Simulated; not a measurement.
Input:

Input:
```yaml
crystal:
  periodic: [false, false, false]
  atoms:
    - {symbol: F, position_ang: [-1.80859123, 0.87204318, -0.12027153]}
    - {symbol: C, position_ang: [-1.19277641, -0.32990127, 0.05142083]}
    - {symbol: Br, position_ang: [0.75235255, -0.11834119, 0.01472242]}
    - {symbol: H, position_ang: [-1.44634856, -0.73385834, 1.02686496]}
    - {symbol: H, position_ang: [-1.45201134, -0.99318101, -0.76823070]}
basis:
  gaussian:
    orbitals: def2-TZVPD
hamiltonian:
  xc: {name: HSE06}
output: {forces: true}
```

Which total energy does the run end on?

-2712.91626 Eh (HSE06/def2-TZVPD). The basis has 152 functions.
